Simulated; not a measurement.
The cluster B8C2, relaxed as a singlet with RKS PBE0-D4/def2-SVP, starting from the GFN2-xTB geometry. Force threshold 0.02 eV/Å.

The restricted singlet is unstable towards broken spin symmetry in Hartree–Fock (as tested in another run); at PBE0-D4/def2-SVP this wasn't settled. Another isomer (singlet) lies 1.14 eV lower at PBE0-D4/def2-TZVP; other spin states weren't run for this one.

Start:

```
atom    x (Å)    y (Å)    z (Å)
  B1   0.2770  -0.1265  -0.8949
  B2  -1.8509   0.2124   1.7196
  B3  -0.9872   1.4418   1.7041
  B4   0.9901   1.2871  -0.3633
  B5   1.9072   0.2821  -1.1348
  B6   0.1750   1.8478   0.8027
  B7   1.5778  -1.1942  -1.3879
  B8   0.2655  -1.8685  -0.9470
  C9  -1.5689  -0.7528   0.7496
 C10  -0.7857  -1.1292  -0.2481
```

(1) Estimate the energy that the relaxation releases and the steps that it takes.

(2) Does the start keep its bonding?

(3) Predict the relaxed structure.

## Answers

(1) 180.7 kJ/mol, in 11 steps; 27 s on 4 threads of Arm Neoverse V1 on a shared host. No frequencies were taken in this run, so the end may be a saddle point.

(2) Bonds formed: B1–B6, B3–C9 (atoms count from 1).

(3) 
```xyz
10

B     0.5375   -0.0688   -0.4521
B    -2.3038    0.1675    1.8781
B    -1.1261    1.0306    1.3617
B     1.4093    1.4617   -0.4131
B     1.9626    0.3587   -1.3636
B     0.2030    1.4808    0.5381
B     1.4025   -1.0802   -1.6017
B     0.1373   -1.7211   -0.9155
C    -1.5382   -0.5410    0.9464
C    -0.6840   -1.0883    0.0218
```
Bond lengths: 11 × B–B 1.54 to 1.87 Å; 4 × B–C 1.40 to 1.68 Å; 1 × C–C 1.37 Å.
